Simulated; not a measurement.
Program: an electronic-structure code.

Input:

```yaml
crystal:
  periodic: [false, false, false]
  atoms:
    - { symbol: Al, position_ang: [-0.620123, 1.006812, -0.474701] }
    - { symbol: C, position_ang: [0.442649, 0.52617, 1.185928] }
    - { symbol: "N", position_ang: [1.209385, -0.142958, 1.767858] }
    - { symbol: Sn, position_ang: [1.268082, -1.672326, -0.156655] }
    - { symbol: H, position_ang: [-2.152946, 0.638438, -0.341691] }
    - { symbol: H, position_ang: [-0.014745, 2.280256, -1.197395] }
    - { symbol: H, position_ang: [0.263111, -0.364594, -1.187908] }
    - { symbol: H, position_ang: [-0.303313, -2.328998, 0.348864] }
magnetization:
  spin_polarized: true
  initial_magnetization: 1
basis:
  gaussian: { orbitals: def2-SVP }
hamiltonian:
  xc: pbe0
  dispersion: d4
neb:
  order_check: false
  images: 8
  f_tol: 0.05
  max_iterations: 8
  climbing: false
  final_atoms:
    - { symbol: Al, position_ang: [-0.92164534, 1.14279258, -0.41435636] }
    - { symbol: C, position_ang: [-0.02146774, 0.0056319, 0.86668728] }
    - { symbol: "N", position_ang: [0.53715203, -1.06268282, 1.15382744] }
    - { symbol: Sn, position_ang: [0.31921342, -1.51255714, -1.11629248] }
    - { symbol: H, position_ang: [-2.50031625, 1.04779165, -0.30682998] }
    - { symbol: H, position_ang: [-0.06206227, 2.35592446, -0.96035563] }
    - { symbol: H, position_ang: [1.88207868, -0.69166304, -1.3630191] }
    - { symbol: H, position_ang: [0.85914748, -1.34243759, 2.08463882] }
  initial_path:
    images:
      - { positions_ang: [[-0.620123, 1.006812, -0.474701], [0.442649, 0.52617, 1.185928], [1.209385, -0.142958, 1.767858], [1.268082, -1.672326, -0.156655], [-2.152946, 0.638438, -0.341691], [-0.014745, 2.280256, -1.197395], [0.263111, -0.364594, -1.187908], [-0.303313, -2.328998, 0.348864]] }
      - { positions_ang: [[-0.6771762, 1.10826366, -0.42246652], [0.39848191, 0.41492633, 0.9876566], [1.23209854, -0.19036399, 1.59997598], [1.13150761, -1.72658827, -0.09946016], [-2.15308483, 0.77074595, -0.54174443], [-0.15301395, 2.44126028, -0.86610853], [0.41880754, -0.74941061, -1.27826542], [-0.10552064, -2.12603335, 0.56471248]] }
      - { positions_ang: [[-0.7342294, 1.20971532, -0.37023204], [0.35431482, 0.30368265, 0.7893852], [1.25481208, -0.23776997, 1.43209396], [0.99493322, -1.78085054, -0.04226531], [-2.15322365, 0.90305391, -0.74179786], [-0.29128289, 2.60226456, -0.53482206], [0.57450409, -1.13422722, -1.36862284], [0.09227173, -1.9230687, 0.78056095]] }
      - { positions_ang: [[-0.7912826, 1.31116698, -0.31799756], [0.31014773, 0.19243898, 0.5911138], [1.27752563, -0.28517596, 1.26421195], [0.85835883, -1.83511282, 0.01492953], [-2.15336248, 1.03536186, -0.94185129], [-0.42955184, 2.76326885, -0.20353559], [0.73020063, -1.51904384, -1.45898027], [0.29006409, -1.72010405, 0.99640943]] }
      - { positions_ang: [[-0.84833579, 1.41261864, -0.26576308], [0.26598065, 0.0811953, 0.3928424], [1.30023917, -0.33258194, 1.09632993], [0.72178445, -1.88937509, 0.07212437], [-2.15350131, 1.16766981, -1.14190472], [-0.56782079, 2.92427313, 0.12775088], [0.88589717, -1.90386045, -1.54933769], [0.48785645, -1.51713941, 1.21225791]] }
      - { positions_ang: [[-0.88183828, 1.4277276, -0.25905812], [0.21441212, 0.02335773, 0.35737121], [1.22554662, -0.43477359, 1.02810431], [0.6163546, -1.87162299, -0.03450201], [-2.192098, 1.21315355, -1.13803127], [-0.57307826, 2.93268073, 0.15408859], [1.06578247, -1.94020145, -1.56879448], [0.61701873, -1.40752158, 1.40512178]] }
      - { positions_ang: [[-0.89179004, 1.35649384, -0.29788268], [0.15544215, 0.01892627, 0.48470023], [1.05344797, -0.5917509, 1.05953509], [0.54206931, -1.78185653, -0.30494963], [-2.26915256, 1.17181308, -0.93023095], [-0.44532426, 2.78849167, -0.12452246], [1.26985652, -1.62806685, -1.51735063], [0.67755091, -1.39125058, 1.57500104]] }
      - { positions_ang: [[-0.90174181, 1.28526009, -0.33670724], [0.09647219, 0.01449481, 0.61202924], [0.88134932, -0.7487282, 1.09096588], [0.46778401, -1.69209007, -0.57539725], [-2.34620712, 1.1304726, -0.72243062], [-0.31757027, 2.6443026, -0.40313352], [1.47393058, -1.31593225, -1.46590679], [0.7380831, -1.37497959, 1.7448803]] }
      - { positions_ang: [[-0.91169358, 1.21402633, -0.3755318], [0.03750222, 0.01006335, 0.73935826], [0.70925068, -0.90570551, 1.12239666], [0.39349872, -1.6023236, -0.84584486], [-2.42326168, 1.08913213, -0.5146303], [-0.18981627, 2.50011353, -0.68174457], [1.67800463, -1.00379764, -1.41446294], [0.79861529, -1.35870859, 1.91475956]] }
      - { positions_ang: [[-0.92164534, 1.14279258, -0.41435636], [-0.02146774, 0.0056319, 0.86668728], [0.53715203, -1.06268282, 1.15382744], [0.31921342, -1.51255714, -1.11629248], [-2.50031625, 1.04779165, -0.30682998], [-0.06206227, 2.35592446, -0.96035563], [1.88207868, -0.69166304, -1.3630191], [0.85914748, -1.34243759, 2.08463882]] }
```

Run as:

```bash
$ dft run input.yaml --threads 2 --pin off --max-ram 3072MiB --backend cpu --events-out ev --progress --plain --runs-dir out
```

Question: What happens when this is run?

Answer: The input was rejected before any iteration.

```
Error: a molecule whose nuclei and cores have a total charge of 52 cannot have a net charge of 0 together with 1 unpaired electrons
```

Cost: the PBE0-D4/def2-SVP path search behind this (8 atoms in its input) lasted 0.05 s of wall time on 2 threads of Intel Xeon Platinum 8488C (Sapphire Rapids), with a peak memory of 0.051 GiB. The host was shared, so the time is rough. The program was a development build.
